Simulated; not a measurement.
Consider the formal exchange of groups at the Se–In bond: `[F][In]([Cl])[SeH]` + `[CH3][AlH][OH]` → `[OH][AlH][CH2][SeH]` + `[F][InH][Cl]`.

Program: an electronic-structure code. Geometries: PBE0-D4/def2-TZVP. ΔE: electronic, gas phase. CBS: MP2 limit from def2 TZ/QZ plus the TZ coupled-cluster correction, frozen cores. Functionals use def2-TZVPP. def2 core potentials past Kr. For In, Se outer-core shells are correlated without core-valence functions, which leaves a few kJ/mol of doubt a bond. Scalar relativity is left out up to krypton. One conformer a species, not always the lowest. Close contacts that the SMILES don't draw, and that count in the energies: Se···Al 2.72 Å in `[OH][AlH][CH2][SeH]`.

`[F][In]([Cl])[SeH]`:

Cartesian coordinates in Å:
```
F -0.081 -1.968 -0.536
In 0.076 -0.326 0.481
Cl 0.429 -0.640 2.732
Se -0.113 1.828 -0.706
H -0.310 1.105 -1.971
```

`[CH3][AlH][OH]`:

Cartesian coordinates in Å:
```
C -0.738 0.794 0.656
Al 0.646 -0.269 -0.192
O 0.156 -1.454 -1.309
H -0.747 0.634 1.739
H -1.731 0.551 0.272
H -0.566 1.864 0.503
H 2.201 -0.102 0.095
H 0.779 -2.018 -1.764
```

`[OH][AlH][CH2][SeH]`:

Cartesian coordinates in Å:
```
O 1.523 -1.386 0.764
Al 0.626 0.050 0.599
C -1.199 -0.174 -0.019
Se -0.555 0.383 -1.829
H 2.466 -1.392 0.915
H 1.211 1.466 0.998
H -1.519 -1.207 -0.161
H -2.051 0.442 0.253
H -0.500 1.819 -1.519
```

`[F][InH][Cl]`:

```xyz
4

F    -0.120    1.873    0.004
In    0.132   -0.045    0.141
Cl   -1.215   -1.103   -1.401
H     1.202   -0.725    1.256
```

CCSD(T)/CBS gives +141.4 kJ/mol.

Another level gave +144.7 kJ/mol. Which?
A. RPA@PBE/def2-TZVPP
B. HF/def2-TZVPP
C. B2PLYP/def2-TZVPP
D. ωB97X-V/def2-TZVPP

C. B2PLYP 144.7, ωB97X-V 137.1, HF/def2-TZVPP 155.4, RPA@PBE/def2-TZVPP 128.5 kJ/mol.

Largest T1 diagnostic among the species: 0.015.

From PBE to PBE0 (25 % exact exchange), in def2-TZVPP and without D4, ΔE moves by +3.2 kJ/mol. The D4 term adds −4.7 kJ/mol with B3LYP and −2.3 kJ/mol with PBE0; it sums over pairs of atoms, weighted by their polarisabilities, and B3LYP, whose exchange is more repulsive, gets the larger term.

B3LYP here is the variant with VWN-RPA as its local correlation; programs differ in this.

CCSD(T)/CBS has its own doubt, a few kJ/mol and more with outer-core shells, so smaller differences from it don't rank the levels.

Wall-clock times of runs on species here (4 to 9 atoms): PBE0-D4/def2-TZVPP single point (4 runs), 1 to 3.4 s each; wB97X-V/def2-TZVPP single point (4 runs), 2.3 to 10 s each; PBE0-D4/def2-TZVP relaxation (4 runs), 4.7 to 23 s each; CCSD(T)/def2-TZVPP single point (4 runs), 5.5 s to 2.3 min each; PBE0-D4/def2-TZVP vibrational analysis (4 runs), 14 s to 2 min each. They ran on 2 to 4 threads of Arm Neoverse V1 (where recorded). Some hosts were shared, and the program was a development build.
